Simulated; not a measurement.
Results of a calculation; reference values are marked as such.
All-electron atom: the thallium ion Tl2+ in [Xe] 4f14 5d10 6s1. Level of theory: scalar-relativistic Kohn-Sham, exchange-only LDA, spin-polarised, spherical densities, finite nucleus; open shells are filled with parallel spins first (spin-orbit coupling, left out, can overturn this in heavy ions); Fermi nuclear charge, rms radius 5.4759 fm (a radial shooting solver on a logarithmic mesh with Libxc functionals).

Unscreened Slater integrals over Kohn-Sham orbitals (eV). They are taken over the spin-up orbitals. Empty in this configuration: 6p.

\begin{tabular}{lr}
integral & value \\ \hline
F0(6s,6s) & 10.730 \\
F0(6s,5d) & 12.620 \\
G2(6s,5d) & 2.9115 \\
F0(6s,5p) & 13.242 \\
G1(6s,5p) & 1.0039 \\
F0(6s,4f) & 14.052 \\
G3(6s,4f) & 0.38496 \\
F0(6s,6p) & 9.3346 \\
G1(6s,6p) & 5.7762 \\
F0(5d,5d) & 17.898 \\
F2(5d,5d) & 9.2579 \\
F4(5d,5d) & 6.1354 \\
F0(5d,5p) & 20.341 \\
F2(5d,5p) & 10.083 \\
G1(5d,5p) & 12.180 \\
G3(5d,5p) & 7.5437 \\
F0(5d,4f) & 23.255 \\
F2(5d,4f) & 5.4375 \\
F4(5d,4f) & 2.5251 \\
G1(5d,4f) & 1.6621 \\
G3(5d,4f) & 1.6192 \\
G5(5d,4f) & 1.3114 \\
F0(5d,6p) & 10.338 \\
F2(5d,6p) & 3.3384 \\
G1(5d,6p) & 1.4767 \\
G3(5d,6p) & 1.2051 \\
F0(5p,5p) & 24.287 \\
F2(5p,5p) & 13.069 \\
F0(5p,4f) & 30.008 \\
F2(5p,4f) & 9.2612 \\
G2(5p,4f) & 3.3332 \\
G4(5p,4f) & 2.8778 \\
F0(5p,6p) & 10.676 \\
F2(5p,6p) & 2.4080 \\
G0(5p,6p) & 0.41591 \\
G2(5p,6p) & 0.55783 \\
F0(4f,4f) & 53.093 \\
F2(4f,4f) & 26.582 \\
F4(4f,4f) & 16.975 \\
F6(4f,4f) & 12.301 \\
F0(4f,6p) & 11.154 \\
F2(4f,6p) & 1.0669 \\
G2(4f,6p) & 0.24041 \\
G4(4f,6p) & 0.22501 \\
F0(6p,6p) & 8.4521 \\
F2(6p,6p) & 4.6300 \\
\end{tabular}

Time and hardware: the calculation behind this took 15 s of wall time on one thread (processor not recorded).
